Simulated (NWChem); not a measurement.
# Setting up the pair CH5AlO···AsH3 in NWChem

The species is CH8AlAsO (12 atoms), meant as a singlet with charge 0. The two molecules were placed rigidly side by side, at 1.3 times the sum of the van der Waals radii of their closest atoms; the pair isn't optimised.

```xyz
12

C    -0.7894    0.9893   -0.0639
Al    0.5682   -0.3871   -0.2329
O     0.5331   -1.6693    0.8838
H    -0.3366    1.9616    0.1563
H    -1.5029    0.7625    0.7313
H    -1.3472    1.1121   -0.9978
H     1.7053   -0.3874   -1.3432
H     1.1697   -2.3820    0.8665
As   -4.6894   -0.3639    2.8912
H    -4.9464   -0.4563    4.3881
H    -5.8603    0.5879    2.6952
H    -5.5620   -1.5791    2.6127
```

Settings wanted:

```
task                      : energy
method                    : HF
basis set                 : def2-SVPD
integral approximation    : none
reference                 : RHF
SCF convergence threshold : 1e-08
iteration cap             : 80
symmetry                  : none
module                    : scf
```

Question: Give an NWChem 7.3.0 job that does this.

Answer: This one ran through:

sp.nw:
```
start sp
title "CH8AlAsO energy"
memory total 2200 mb

geometry units bohr noautosym nocenter noautoz
   C     -1.49178760     1.86958164    -0.12077240
   Al     1.07370459    -0.73143739    -0.44013611
   O      1.00737520    -3.15444423     1.67012105
   H     -0.63611961     3.70696236     0.29534530
   H     -2.84010719     1.44099176     1.38193782
   H     -2.54587683     2.10164001    -1.88558762
   H      3.22251217    -0.73200431    -2.53829903
   H      2.21037485    -4.50125204     1.63742879
   As    -8.86160610    -0.68772803     5.46348169
   H     -9.34743579    -0.86231983     8.29232610
   H    -11.07436201     1.11096999     5.09322765
   H    -10.51058112    -2.98404763     4.93723075
end

basis "ao basis" spherical bse
   * library def2-SVPD
end

scf
   thresh 1e-08
   maxiter 80
   print low
end

task scf
```

```bash
$ nwchem sp.nw > sp.out
```

Calculated total energy: -2593.11272 Eh.

The NWChem run behind this (12 atoms in its input) took 42 s of wall time on one thread of AMD EPYC 9R45 (Zen 5). The host was shared with other jobs, which can slow a run.
